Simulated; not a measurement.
The francium ion Fr3+, 84 electrons, occupied as [Hg] 6p4 (the NIST ground configuration).

Method: scalar-relativistic Kohn-Sham, LDA (Slater exchange, Perdew-Wang correlation), spin-polarised, spherical densities, point nucleus; open shells are filled with parallel spins first (spin-orbit coupling, left out, can overturn this in heavy ions); computed with a radial shooting solver on a logarithmic mesh with Libxc functionals.

Energy parts (eV):
| part | energy |
|---|---|
| total | -659712.07 |
| kinetic | 759985.41 |
| electron-nucleus | -1655683.78 |
| Hartree | 247267.44 |
| exchange-correlation | -11281.14 |

Orbitals (lengths in bohr, moments of r in powers of bohr):
1s up: occ. 1; eigenvalue (eV) -101371.7; <r^4> 2.621e-07
1s down: occ. 1; eigenvalue (eV) -101371.6; <r^4> 2.621e-07
2s up: occ. 1; eigenvalue (eV) -18569.07; <r^4> 0.00003688
2s down: occ. 1; eigenvalue (eV) -18569.03; <r^4> 0.00003688
2p up: occ. 3; eigenvalue (eV) -15700.10; <r^4> 0.00003197
2p down: occ. 3; eigenvalue (eV) -15700.05; <r^4> 0.00003197
3s up: occ. 1; eigenvalue (eV) -4601.381; <r^4> 0.001311
3s down: occ. 1; eigenvalue (eV) -4601.339; <r^4> 0.001311
3p up: occ. 3; eigenvalue (eV) -3793.298; <r^4> 0.001508
3p down: occ. 3; eigenvalue (eV) -3793.253; <r^4> 0.001508
3d up: occ. 5; eigenvalue (eV) -3032.206; <r^4> 0.001159
3d down: occ. 5; eigenvalue (eV) -3032.164; <r^4> 0.001159
4s up: occ. 1; eigenvalue (eV) -1133.805; <r^4> 0.02750
4s down: occ. 1; eigenvalue (eV) -1133.740; <r^4> 0.02750
4p up: occ. 3; eigenvalue (eV) -869.3744; <r^4> 0.03750
4p down: occ. 3; eigenvalue (eV) -869.3047; <r^4> 0.03750
4d up: occ. 5; eigenvalue (eV) -583.3994; <r^4> 0.04848
4d down: occ. 5; eigenvalue (eV) -583.3234; <r^4> 0.04847
4f up: occ. 7; eigenvalue (eV) -272.7371; <r^4> 0.06420
4f down: occ. 7; eigenvalue (eV) -272.6565; <r^4> 0.06416
5s up: occ. 1; eigenvalue (eV) -250.0436; <r^4> 0.5569
5s down: occ. 1; eigenvalue (eV) -249.8728; <r^4> 0.5562
5p up: occ. 3; eigenvalue (eV) -171.6282; <r^4> 0.9413
5p down: occ. 3; eigenvalue (eV) -171.4341; <r^4> 0.9370
5d up: occ. 5; eigenvalue (eV) -85.6464; <r^4> 2.295
5d down: occ. 5; eigenvalue (eV) -85.2969; <r^4> 2.253
6s up: occ. 1; eigenvalue (eV) -55.5496; <r^4> 15.03
6s down: occ. 1; eigenvalue (eV) -54.3369; <r^4> 14.94
6p up: occ. 3; eigenvalue (eV) -37.6900; <r^4> 32.92
6p down: occ. 1; eigenvalue (eV) -36.3592; <r^4> 33.79

The highest occupied level is 6p down at -36.359 eV. The density falls to 0.001 e/bohr^3 at r = 3.75 bohr. For comparison, the ionisation energy in NIST's Atomic Spectra Database is 39 eV (theoretical). In exact Kohn-Sham theory the highest level is minus the ionisation energy, but local and semilocal functionals leave it too shallow, through self-interaction and a potential that decays too fast; potentials with the right tail come closer. Summed over all electrons, <r^2> = 49.94 bohr^2, which gives a Langevin (diamagnetic) susceptibility term of -39.6 x 10^-6 cm^3/mol.

Cost: the calculation behind this took 0.24 s on one thread (processor not recorded).
